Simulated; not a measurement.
Consider the ligand exchange at the Si–N bond: `CC[Si]N` + H₂S → `CC[Si]S` + NH₃.

Gas-phase electronic energies from the program, PBE0-D4/def2-TZVP geometries. CBS: MP2 limit from def2 TZ/QZ plus the TZ coupled-cluster correction, frozen cores. This one scheme is used for every species. Functionals use def2-TZVPP. B3LYP here is the variant with VWN-RPA as its local correlation; programs differ in this. Each species was taken in one conformer, which may not be the lowest.

`CC[Si]N`:

Cartesian coordinates in Å:
```
C -0.078 0.836 -0.889
C 0.162 0.892 0.612
Si 0.208 -0.708 1.659
N -0.069 -1.872 0.441
H -1.045 0.382 -1.125
H -0.075 1.831 -1.343
H 0.695 0.252 -1.398
H -0.590 1.529 1.100
H 1.112 1.402 0.832
H -0.109 -2.856 0.652
H -0.210 -1.688 -0.542
```

H₂S:

```xyz
3

S    -0.560   -0.242   -0.109
H    -0.002    0.369    0.946
H     0.561   -0.128   -0.837
```

`CC[Si]S`:

Cartesian coordinates in Å:
```
C 1.024 1.093 0.261
C -0.013 0.061 -0.170
Si -0.548 -1.119 1.232
S -1.934 -2.341 0.162
H 1.303 1.756 -0.563
H 1.938 0.614 0.620
H 0.650 1.720 1.074
H -0.918 0.552 -0.552
H 0.364 -0.551 -0.999
H -1.865 -1.786 -1.065
```

NH₃:

Cartesian coordinates in Å:
```
N 0.105 0.064 -0.253
H -0.374 0.852 0.166
H -0.561 -0.696 -0.306
H 0.830 -0.220 0.394
```

| level | ΔE (kJ/mol) |
| --- | --- |
| LDA (SPW92) | 6.5 |
| r2SCANh-D4 | 2.2 |
| BHLYP-D4 | 6.9 |
| CAM-B3LYP-D4 | 12.7 |
| ωB97X-V | 8.6 |
| r2SCAN | 2.0 |
| B3LYP | 5.8 |
| CCSD/def2-SVP | 13.7 |

(1) What does CCSD(T)/CBS give? (Estimate.)

Largest T1 diagnostic among the species: 0.013.

Results:

(1) Computed: +3.9 kJ/mol. The listed levels differ from it by 2.6, -1.7, 3.0, 8.8, 4.7, -1.9, 1.9, 9.8 kJ/mol.

In def2-TZVPP, CCSD(T) changes the Hartree–Fock value by −3.8 kJ/mol (the triples alone add −2.2 kJ/mol) and MP2 changes it by −5.5 kJ/mol. From BLYP to BHLYP (50 % exact exchange), in def2-TZVPP and without D4, ΔE moves by +5.6 kJ/mol.

CCSD(T)/CBS has its own doubt, a few kJ/mol and more with outer-core shells, so smaller differences from it don't rank the levels.

Wall times of runs on species here (3 to 11 atoms): PBE0-D4/def2-TZVPP single point (4 runs), 0.25 to 6 s each; B3LYP-D4/def2-TZVPP single point (4 runs), 0.25 to 10 s each; wB97X-V/def2-TZVPP single point (4 runs), 0.45 to 13 s each; PBE0-D4/def2-TZVP vibrational analysis (4 runs), 2.9 s to 6.8 min each. They ran on 2 threads of AMD EPYC 7R13 (where recorded). Some hosts were shared, so the times are rough. The program was a development build.
